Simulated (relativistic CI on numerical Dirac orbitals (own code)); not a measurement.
**One change at a time: Cm LXXII**

Base calculation: Dirac-Coulomb-Breit CI, separate exchange-only KLI orbitals for each configuration, model QED, unscaled Slater integrals.

Configuration list (outside the closed core [Ne]): 3s2 3p6 3d7, 3s2 3p5 3d8, 3s2 3p4 3d9, 3s 3p6 3d8, 3p6 3d9, 3s 3p5 3d9, 3s2 3p6 3d6 4s, 3s2 3p6 3d6 4p, 3s2 3p4 3d8 4s, 3s2 3p6 3d6 4d, 3s2 3p5 3d7 4s, 3s2 3p4 3d8 4p, 3s2 3p6 3d6 4f, 3s2 3p5 3d7 4p, 3s2 3p6 3d5 4s2, 3s 3p6 3d7 4s. Levels of other configurations are missing.

The lowest level and the first level of each name with at least 55 % of one term (blank where a level has no safe partner in the second run):

```tsv
Level	Base (eV)	Shift (eV)
3s2 3p6 3d7 4F_9/2	0.00	0.00
3s2 3p6 3d7 4F_7/2	233.51	0.00
3s2 3p6 3d7 2H_11/2	252.57	0.00
3s2 3p6 3d7 2F_7/2	264.81	0.00
3s2 3p6 3d7 2F_5/2	269.94	0.00
3s2 3p6 3d7 2D_3/2	297.44	0.00
3s2 3p6 3d7 4F_5/2	476.15	0.00
3s2 3p6 3d7 2H_9/2	487.34	0.00
3s2 3p5 3d8 4G°_11/2	721.74	+0.39
3s2 3p5 3d8 2D°_5/2	738.71	+0.39
3s2 3p5 3d8 4F°_9/2	748.09	+0.39
3s2 3p5 3d8 2P°_1/2	766.34	+0.39
3s2 3p5 3d8 2P°_3/2	787.70	+0.40
3s2 3p5 3d8 4G°_9/2	965.71	+0.39
3s2 3p5 3d8 2H°_11/2	993.14	+0.39
3s2 3p5 3d8 2G°_9/2	1021.76	+0.39
3s2 3p5 3d8 2F°_5/2	1040.14	+0.40
3s2 3p5 3d8 4D°_1/2	1240.46	+0.39
3s2 3p4 3d9 4F_9/2	1496.69	+0.74
3s2 3p4 3d9 2P_1/2	1511.12	+0.74
3s2 3p4 3d9 2D_5/2	1537.66	+0.74
3s2 3p4 3d9 4P_1/2	1765.24	+0.74
```

At this charge energies of transitions that change n are usually good to better than 1 %, and those within a shell (Δn = 0) to a few per cent.

**Question.** One thing was changed in a second run, which moved the levels as shown. Which?
A. configuration mixing switched off
B. one mean potential for all configurations
C. Breit term removed
D. QED terms removed
E. P86 correlation estimate

**Answer.** E. P86 correlation estimate. A correlation estimate moves all levels of a configuration together before mixing; mixed levels move by a weighted share.

LS names give the leading component of a level, which can be under half, so a name can repeat, a term be missing and a line seem to break the LS rules.

Cost: two timed runs behind this took 1.6 s of wall time each, on one thread (processor not recorded).
